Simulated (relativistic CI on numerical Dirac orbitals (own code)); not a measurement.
## Charge states of lawrencium

Method of calculation: Dirac-Coulomb-Breit CI, orbitals from a KLI potential per configuration, a model potential for QED, valence Slater integrals scaled by 0.9 (own radial code, finite nucleus).

Each species is treated in one configuration, given outside its closed core. Radial values are for the open shell of highest l, unscaled and averaged over j; ζ includes the Breit term. Labels give the leading LS character, summed over repeated terms.

| Ion | Configuration | Its lowest level | LS weight (%) | F² (cm⁻¹) | F⁴ (cm⁻¹) | g_J | g√(J(J+1)) | ζ (cm⁻¹) |
| --- | --- | --- | --- | --- | --- | --- | --- | --- |
| Lr²⁵⁺ | 4f14.5d10 | 1S_0 | 100 |  |  |  | 0.00 |  |
| Lr²⁶⁺ | 4f14.5d9 | 2D_5/2 | 100 |  |  | 1.198 | 3.54 | 67950 |
| Lr²⁷⁺ | 4f14.5d8 | 3F_4 | 86 | 165100 | 114200 | 1.212 | 5.42 | 69290 |
| Lr²⁸⁺ | 4f14.5d7 | 4F_9/2 | 57 | 166200 | 115000 | 1.222 | 6.08 | 70640 |
| Lr²⁹⁺ | 4f14.5d6 | J = 4 (mixed) | 41 | 167300 | 115900 | 1.239 | 5.54 | 72000 |
| Lr³⁰⁺ | 4f14.5d5 | J = 5/2 (mixed) | 26 | 168400 | 116700 | 1.270 | 3.76 | 73370 |
| Lr³¹⁺ | 4f14.5d4 | 3P_0 | 61 | 169500 | 117500 |  | 0.00 | 74750 |
| Lr³²⁺ | 4f14.5d3 | J = 3/2 (mixed) | 42 | 170600 | 118300 | 0.739 | 1.43 | 76140 |
| Lr³³⁺ | 4f14.5d2 | 3F_2 | 72 | 171700 | 119100 | 0.773 | 1.89 | 77530 |
| Lr³⁴⁺ | 4f14.5d | 2D_3/2 | 100 |  |  | 0.796 | 1.54 | 78940 |
| Lr³⁵⁺ | 4f14 | 1S_0 | 100 |  |  |  | 0.00 |  |
| Lr³⁶⁺ | 4d10.4f14.5s2.5p5 | 2P°_3/2 | 100 |  |  | 1.330 | 2.58 | 788500 |
| Lr³⁷⁺ | 4d10.4f14.5s2.5p4 | 3P_2 | 68 | 190700 |  | 1.337 | 3.27 | 799400 |
| Lr³⁸⁺ | 4d10.4f14.5s2.5p3 | J = 3/2 (mixed) | 49 | 191600 |  | 1.344 | 2.60 | 810400 |
| Lr³⁹⁺ | 4d10.4f14.5s2.5p2 | 3P_0 | 68 | 192500 |  |  | 0.00 | 821400 |
| Lr⁴⁰⁺ | 4d10.4f14.5s2.5p | 2P°_1/2 | 100 |  |  | 0.660 | 0.57 | 832500 |
| Lr⁴¹⁺ | 4d10.4f14.5s2 | 1S_0 | 100 |  |  |  | 0.00 |  |
| Lr⁴²⁺ | 4d10.4f14.5s | 2S_1/2 | 100 |  |  | 1.996 | 1.73 |  |
| Lr⁴³⁺ | 4d10.4f14 | 1S_0 | 100 |  |  |  | 0.00 |  |
| Lr⁴⁴⁺ | 4d10.4f13 | 2F°_7/2 | 100 |  |  | 1.136 | 4.51 | 53510 |
| Lr⁴⁵⁺ | 4d10.4f12 | 3H_6 | 93 | 387400 | 253100 | 1.148 | 7.44 | 54580 |
| Lr⁴⁶⁺ | 4d10.4f11 | 4I°_15/2 | 77 | 391300 | 255800 | 1.159 | 9.26 | 55680 |
| Lr⁴⁷⁺ | 4d10.4f10 | 5I_8 | 51 | 395100 | 258500 | 1.167 | 9.90 | 56790 |
| Lr⁴⁸⁺ | 4d10.4f9 | J = 15/2 (mixed) | 39 | 399000 | 261200 | 1.181 | 9.43 | 57920 |

Run times: 24 timed runs behind this took 0.12 to 0.18 s of wall time each (median 0.15 s), on one thread (processor not recorded).
